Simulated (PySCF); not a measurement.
# Unknown compound

The spectra below were simulated for a compound C3H5F3O.

$^{1}$H NMR (400 MHz, computed): δ 3.69 (m, 2H), 3.56 (s, 3H).

$^{13}$C{$^{1}$H} NMR (computed): δ 136.2, 74.9, 63.6.

PySCF calculation with shieldings: GIAO B97-2/pcSseg-2 and geometry: PBE0-D3(BJ)/def2-TZVP; a single conformation, no relativistic terms, fast rotation and ring inversion assumed for equivalent nuclei, no solvent.

Scale: $^{1}$H (31.64 ppm), $^{13}$C (185.38 ppm) against TMS (reference shieldings calculated alike).

Q: Which of these isomers gave the spectra?
A. COCC(F)(F)F
B. C[C@H](O)C(F)(F)F
C. OCCC(F)(F)F

A: A. 

- Rings plus π bonds: 0.
- 3 carbon signals for 3 carbons: no two carbons are equivalent.
- Carbon types of the structure: 1 × C, 1 × CH2, 1 × CH3, which accounts for all hydrogens.
- δC 136.2: CF3 carbon; 3 electronegative neighbours deshield it.
- δC 74.9: sp3 CH2 bonded to O; deshielded by the electronegative neighbour.
- δC 63.6: methyl carbon bonded to O; deshielded by the electronegative neighbour.
- δH 3.69: hydrogen on an sp3 CH2 bonded to O; its carbon carries O, hence the downfield position.
- δH 3.56: hydrogen on a methyl carbon bonded to O; its carbon carries O, hence the downfield position.

The others: OCCC(F)(F)F has carbons computed at 136.5, 62.5, 42.9, with a different DEPT pattern; C[C@H](O)C(F)(F)F has carbons computed at 137.0, 73.5, 16.3, with a different DEPT pattern.

Splittings by $^{19}$F in the carbon and heteronuclear signals aren't shown, as no couplings were computed. Shifts are as computed. Against solution values, carbons near 30 ppm lie about +3 ppm off and those near 130 ppm about +7 ppm. Of 1211 compounds with measured shifts, 218 miss one by over three times the rms of a fit or turn the order of signals round; such compounds aren't used in these exercises. Multiplicities follow the n + 1 count of equivalent neighbours, as no J values were calculated; m marks all less simple cases, F and P coupling included.

Cost: 3 timed runs behind this (B97-2/pcSseg-2 NMR shielding; inputs of 12 atoms) took 37 to 43 s of wall time each, on one thread of various AMD EPYC and Arm Neoverse processors. The hosts were shared, so the times are rough.
